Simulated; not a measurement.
Th86+, configuration [He] 2s2.

Method: Dirac Kohn-Sham, PBE, spin-unpolarised, spherical densities, point nucleus; computed with a radial shooting solver on a logarithmic mesh with Libxc functionals.

Energy parts (hartree):
part                       energy
total                 -11447.2308
kinetic                15336.8332
electron-nucleus      -26955.6589
Hartree                  263.9789
exchange-correlation     -92.3840

Orbitals (lengths in bohr, moments of r in powers of bohr; r(90%) holds 90 % of the orbital's charge):
\begin{tabular}{lrrrr}
orbital & occ. & eigenvalue (hartree) & <r^4> & r(90%) \\ \hline
1s1/2 & 2 & -4478.552 & 2.150e-07 & 0.0259 \\
2s1/2 & 2 & -1125.533 & 0.00002538 & 0.0885 \\
2p1/2 & 0 & -1114.104 & 0.00001401 & 0.0762 \\
2p3/2 & 0 & -974.2477 & 0.00002475 & 0.0880 \\
3s1/2 & 0 & -477.5652 & 0.0006257 & 0.196 \\
\end{tabular}

The highest occupied level is 2s1/2 at -30627 eV. For comparison, the ionisation energy in NIST's Atomic Spectra Database is 30680 eV (theoretical). In exact Kohn-Sham theory the highest level is minus the ionisation energy, but local and semilocal functionals leave it too shallow, through self-interaction and a potential that decays too fast; potentials with the right tail come closer.

Time and hardware: the calculation behind this needed 0.03 s on one thread (processor not recorded).
